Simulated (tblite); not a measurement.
Compound: C5H11NO.
Atom-mapped SMILES: `[CH3:1][N:2]1[CH2:3][CH2:4][O:5][CH2:6][CH2:7]1` (hydrogens: H8, H9, H10 on C1; H11, H12 on C3; H13, H14 on C4; H15, H16 on C6; H17, H18 on C7)

Computed with GFN2-xTB (tblite), gas phase: L-BFGS steps from a force-field or distance-geometry start until the largest atomic force falls under 0.01 eV/Å.

Step 6: E = -634.1319 eV
```
atom  x, y, z in Å  |  force x, y, z in eV/Å
C1      2.1285   -0.1542   -0.1112   -0.025  -0.008   0.073
N2      0.7498   -0.0449    0.3260    0.012   0.000  -0.087
C3     -0.0291   -1.1904   -0.1166   -0.031   0.024   0.008
C4     -1.4932   -1.0383    0.2937   -0.029  -0.035   0.039
O5     -2.0559    0.1418   -0.2241    0.034   0.008   0.045
C6     -1.3264    1.2566    0.2294   -0.083   0.019   0.013
C7      0.1405    1.1719   -0.1846   -0.021   0.047   0.032
H8      2.2258   -0.1914   -1.2071   -0.037   0.011  -0.032
H9      2.5676   -1.0611    0.2995   -0.033  -0.032   0.051
H10     2.6951    0.7008    0.2543   -0.048   0.024   0.034
H11     0.3793   -2.0897    0.3421    0.067  -0.089   0.029
H12     0.0130   -1.3000   -1.2140    0.021  -0.009  -0.060
H13    -1.5848   -1.0462    1.3919    0.080   0.026  -0.044
H14    -2.0797   -1.8578   -0.1199   -0.056  -0.083  -0.004
H15    -1.7942    2.1264   -0.2299   -0.031   0.098  -0.022
H16    -1.4123    1.3395    1.3238    0.081  -0.048  -0.007
H17     0.6756    2.0307    0.2202    0.077   0.057   0.031
H18     0.1916    1.2126   -1.2851    0.023  -0.010  -0.099
```

Step 7: E = -634.1344 eV
```
atom  x, y, z in Å  |  force x, y, z in eV/Å
C1      2.1278   -0.1544   -0.1106   -0.051   0.001   0.070
N2      0.7486   -0.0439    0.3224   -0.007  -0.017  -0.027
C3     -0.0283   -1.1917   -0.1179   -0.054   0.037   0.012
C4     -1.4930   -1.0395    0.2935   -0.021  -0.020   0.036
O5     -2.0567    0.1413   -0.2240    0.072   0.016   0.068
C6     -1.3275    1.2571    0.2295   -0.041   0.015   0.007
C7      0.1404    1.1744   -0.1863   -0.019   0.003   0.041
H8      2.2232   -0.1908   -1.2065   -0.006   0.003  -0.033
H9      2.5630   -1.0629    0.3023   -0.022  -0.004   0.035
H10     2.6901    0.7026    0.2563   -0.024   0.007   0.028
H11     0.3824   -2.0900    0.3444    0.044  -0.049  -0.009
H12     0.0129   -1.2992   -1.2157    0.026  -0.035  -0.049
H13    -1.5791   -1.0439    1.3931    0.057   0.007  -0.078
H14    -2.0819   -1.8577   -0.1216   -0.033  -0.069   0.032
H15    -1.7951    2.1266   -0.2325   -0.030   0.078   0.022
H16    -1.4066    1.3362    1.3261    0.052  -0.029  -0.060
H17     0.6795    2.0305    0.2229    0.035   0.030  -0.010
H18     0.1916    1.2116   -1.2873    0.023   0.024  -0.084
```

Step 8: E = -634.1358 eV
```
atom  x, y, z in Å  |  force x, y, z in eV/Å
C1      2.1267   -0.1546   -0.1094   -0.049   0.005   0.037
N2      0.7474   -0.0435    0.3200   -0.033  -0.016   0.019
C3     -0.0284   -1.1925   -0.1185   -0.039   0.012  -0.005
C4     -1.4933   -1.0407    0.2937   -0.003  -0.012   0.008
O5     -2.0563    0.1411   -0.2229    0.052   0.013   0.049
C6     -1.3287    1.2579    0.2296    0.012   0.018  -0.009
C7      0.1401    1.1762   -0.1871   -0.005  -0.013   0.007
H8      2.2214   -0.1904   -1.2065    0.011  -0.002  -0.005
H9      2.5599   -1.0640    0.3048   -0.019   0.017   0.023
H10     2.6868    0.7038    0.2581   -0.014  -0.008   0.024
H11     0.3850   -2.0909    0.3454    0.018  -0.003  -0.040
H12     0.0133   -1.2993   -1.2174    0.022  -0.045  -0.022
H13    -1.5747   -1.0424    1.3928    0.037  -0.008  -0.058
H14    -2.0837   -1.8588   -0.1220   -0.014  -0.041   0.056
H15    -1.7961    2.1282   -0.2336   -0.025   0.045   0.053
H16    -1.4024    1.3337    1.3266    0.030  -0.009  -0.062
H17     0.6824    2.0309    0.2243    0.002   0.002  -0.037
H18     0.1919    1.2115   -1.2897    0.019   0.043  -0.038
```

Step 9: E = -634.1368 eV
```
atom  x, y, z in Å  |  force x, y, z in eV/Å
C1      2.1251   -0.1547   -0.1081   -0.035   0.005   0.005
N2      0.7459   -0.0435    0.3189   -0.045  -0.007   0.035
C3     -0.0291   -1.1930   -0.1192   -0.011  -0.016  -0.025
C4     -1.4934   -1.0417    0.2937    0.011  -0.005  -0.020
O5     -2.0553    0.1412   -0.2215    0.011   0.007   0.012
C6     -1.3291    1.2589    0.2294    0.044   0.018  -0.021
C7      0.1399    1.1773   -0.1877    0.007  -0.012  -0.029
H8      2.2205   -0.1902   -1.2064    0.016  -0.004   0.026
H9      2.5576   -1.0644    0.3068   -0.018   0.027   0.016
H10     2.6843    0.7045    0.2598   -0.013  -0.017   0.021
H11     0.3869   -2.0915    0.3453   -0.002   0.025  -0.054
H12     0.0139   -1.3003   -1.2188    0.016  -0.044   0.000
H13    -1.5713   -1.0417    1.3917    0.023  -0.019  -0.017
H14    -2.0852   -1.8603   -0.1211   -0.003  -0.016   0.065
H15    -1.7973    2.1301   -0.2332   -0.018   0.017   0.068
H16    -1.3991    1.3321    1.3259    0.017   0.009  -0.036
H17     0.6843    2.0313    0.2245   -0.016  -0.016  -0.049
H18     0.1925    1.2122   -1.2918    0.015   0.047   0.004
```

Task: Estimate the geometry and energy of step 10. (The exact step hangs on the optimiser's Hessian estimate; all steps are aligned on step 9, rigid shifts and turns removed.)

Result: E = -634.1378 eV, largest force 0.072 eV/Å
```
atom  x, y, z in Å  |  force x, y, z in eV/Å
C1      2.1228   -0.1546   -0.1066   -0.013   0.004  -0.018
N2      0.7435   -0.0436    0.3183   -0.042   0.005   0.026
C3     -0.0300   -1.1937   -0.1204    0.020  -0.036  -0.041
C4     -1.4934   -1.0429    0.2935    0.019   0.005  -0.038
O5     -2.0540    0.1415   -0.2197   -0.033  -0.001  -0.031
C6     -1.3286    1.2603    0.2287    0.054   0.009  -0.026
C7      0.1398    1.1781   -0.1888    0.015  -0.005  -0.058
H8      2.2199   -0.1900   -1.2057    0.015  -0.005   0.054
H9      2.5547   -1.0643    0.3092   -0.016   0.028   0.012
H10     2.6815    0.7048    0.2619   -0.013  -0.021   0.019
H11     0.3889   -2.0916    0.3441   -0.017   0.037  -0.057
H12     0.0149   -1.3022   -1.2203    0.008  -0.037   0.012
H13    -1.5671   -1.0413    1.3902    0.011  -0.026   0.029
H14    -2.0868   -1.8622   -0.1188    0.004   0.008   0.064
H15    -1.7989    2.1324   -0.2314   -0.009  -0.009   0.071
H16    -1.3953    1.3305    1.3245    0.009   0.025   0.001
H17     0.6860    2.0313    0.2236   -0.025  -0.024  -0.052
H18     0.1935    1.2139   -1.2939    0.013   0.041   0.032
```

The energy changes by -0.0010 eV. The first-order estimate −F·Δx gives -0.0014 eV and the mean of the old and new forces, exact on a quadratic surface, -0.0010 eV. The step makes an angle of 53° with the force vector and moves no atom by more than 0.004 Å.

Run on one thread, x86-64 server, no GPU, shared host.
